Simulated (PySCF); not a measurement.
Electrostatic solvation of a mixed set.

All values: wB97X-D/def2-SVPD (PySCF, non-relativistic), each on one gas-phase PBE0-D3(BJ)/def2-SVP geometry that isn't relaxed in the solvent. The solvent is an IEF-PCM continuum (cavity from Bondi-type radii × 1.2). The model holds no explicit solvent molecules, cavitation or dispersion.

Question: Order them by E(solvent) − E(gas) in chloroform (ε = 4.711), most negative first (kcal/mol).
A. `[CH3:1][C@@H:2]1[CH2:3][CH:4]=[CH:5][C@@H:6]1[F:7]` with C1–C2–C3–C4 -95°, C2–C3–C4–C5 -15°, C4–C5–C6–F7 139°, C1–C2–C6–C5 95°
B. `[CH3:1][PH+:2]1[CH2:3][CH2:4][C:5](=[O:6])[CH2:7][CH2:8]1` (charge +1) with C1–P2–C3–C4 173°, P2–C3–C4–C5 -53°, C3–C4–C5–O6 -126°, C4–C5–C7–C8 -57°
C. `[CH2:1]=[C:2]=[CH:3][CH2:4][C@H:5]([CH3:6])[F:7]` with C2–C3–C4–C5 -105°, C3–C4–C5–C6 -62°
D. `F[C@H]1CC12CCC2`
E. `[CH2:1]=[C:2]1[CH2:3][CH2:4][C@@H:5]1[CH2:6][F:7]` with C4–C5–C6–F7 70°

Answer: B (-49.6), C (-2.9), E (-2.5), A (-2.2), D (-1.9).

| SMILES | charge | ΔE (kcal/mol) | polarisation term (kcal/mol) | HOMO shift (eV) | dipole gas (D) | dipole solvent (D) | atoms | lowest singlet, gas (eV) | lowest singlet, solvent (eV) |
| --- | --- | --- | --- | --- | --- | --- | --- | --- | --- |
| C[PH+]1CCC(=O)CC1 | 1 | -49.6 | -51.7 | +2.83 | – | – | 20 | 4.24 | 4.41 |
| C=C=CC[C@H](C)F | 0 | -2.9 | -3.2 | +0.09 | 1.77 | 2.07 | 16 | 5.86 | 5.86 |
| C=C1CC[C@@H]1CF | 0 | -2.5 | -2.7 | +0.10 | 1.66 | 1.89 | 16 | 6.87 | 6.71 |
| C[C@@H]1CC=C[C@@H]1F | 0 | -2.2 | -2.5 | +0.10 | 2.06 | 2.53 | 16 | 6.94 | 6.81 |
| F[C@H]1CC12CCC2 | 0 | -1.9 | -2.1 | +0.07 | 1.81 | 2.16 | 16 | 7.80 | 7.78 |

The ion comes first with 49.6 kcal/mol, the neutral species gain 2.9 at most. The polarisation term is half the interaction of the solute with the induced surface charges. No dipole is given for ions, as it depends on the origin. Singlets are vertical TDDFT energies (frozen core, non-equilibrium response), the lowest in each medium.

wB97X-D is run here without its empirical dispersion term; that term would change no orbital, density or response property at a fixed geometry.

Time and hardware: 10 timed runs behind this (TDDFT wB97X-D/def2-SVPD; inputs of 16 to 20 atoms) took 25 s to 4.1 min of wall time each (median 65 s), on one thread of various Arm Neoverse and Intel Xeon processors. The hosts were shared with other jobs, which can slow a run.
